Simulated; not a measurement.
Results of a calculation; reference values are marked as such.
Correlation energies from several functionals, in hartree. Species: B3+ [He]; Cs+ [Xe]; Rh4+ [Kr] 4d5. Level of theory: non-relativistic Kohn-Sham, exchange-only LDA, spin-polarised, spherical densities, point nucleus (a radial shooting solver on a logarithmic mesh with Libxc functionals). Every spin shell is full or empty, so the densities are truly spherical. Functionals are evaluated on that one density, not self-consistently.

functional,B3+,Cs+,Rh4+
PW92,-0.16211,-5.2382,-3.9636
PZ,-0.16141,-5.2389,-3.9549
Wigner,-0.10588,-2.8919,-2.1116
Chachiyo,-0.15896,-5.1710,-3.9062
PBEsol,-0.059412,-3.3286,-2.4488
LYP,-0.049864,-2.7709,-2.0679
P86,-0.052535,-3.3409,-2.4431
revTPSS,-0.049749,-2.9820,-2.1823
r2SCAN,-0.042284,-2.9562,-2.1569
Tao-Mo,-0.032186,-2.8480,-2.0757

Timing: 3 timed runs behind this needed 0.1 to 0.3 s of wall time each, on one thread (processor not recorded).
